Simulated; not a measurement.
Start from `F[SiH2]C[SiH2]Cl` and change one atom or group to get `[NH2][AlH][CH2][SiH2]Cl`.

PBE0-D4/def2-TZVP geometries, multiplicity 1. Each molecule was computed in one conformer, which needn't be the lowest.

```tsv
property	`F[SiH2]C[SiH2]Cl`
LUMO energy (PBE/def2-TZVPP) / eV	-1.43
HOMO energy (ωB97M-V/def2-TZVPP) / eV	-11.10
HOMO–LUMO gap (ωB97M-V/def2-TZVPP) / eV	12.32
size of the dipole moment (ωB97M-V/def2-TZVPP) / D	0.61
HOMO energy (PBE/def2-TZVPP) / eV	-7.54
HOMO energy (B3LYP/def2-TZVPP) / eV	-8.63
```

Task: Give the same properties after the change, and the shifts. (Estimate.)

Result: Computed: 
| property | `[NH2][AlH][CH2][SiH2]Cl` | shift |
| --- | --- | --- |
| LUMO energy (PBE/def2-TZVPP) / eV | -1.26 | 0.17 |
| HOMO energy (ωB97M-V/def2-TZVPP) / eV | -9.93 | 1.17 |
| HOMO–LUMO gap (ωB97M-V/def2-TZVPP) / eV | 11.01 | -1.31 |
| size of the dipole moment (ωB97M-V/def2-TZVPP) / D | 1.05 | 0.44 |
| HOMO energy (PBE/def2-TZVPP) / eV | -6.17 | 1.37 |
| HOMO energy (B3LYP/def2-TZVPP) / eV | -7.27 | 1.36 |

With PBE0 the HOMO rises by 1.38 eV and the LUMO rises by 0.07 eV, so the gap narrows by about 1.31 eV. PBE moves the HOMO by 1.37 eV and ωB97M-V by 1.17 eV. Dipoles are sizes alone; their direction can turn.

B3LYP here is the variant with VWN-RPA as its local correlation; programs differ in this.

Positive LUMOs are unbound, so they and the gaps depend on the basis.

Wall-clock times of runs on species here (11 to 12 atoms): PBE0-D4/def2-TZVPP single point (2 runs), 3.1 to 3.2 s each; B97M-V/def2-TZVPP single point, 8 s; wB97M-V/def2-TZVPP single point (2 runs), 11 to 12 s each; PBE0-D4/def2-TZVP relaxation (2 runs), 18 to 61 s each; PBE0-D4/def2-TZVP vibrational analysis, 2.2 min. They ran on 4 threads of Arm Neoverse V2 or Intel Xeon Platinum 8488C. The hosts were shared, and the program was a development build.
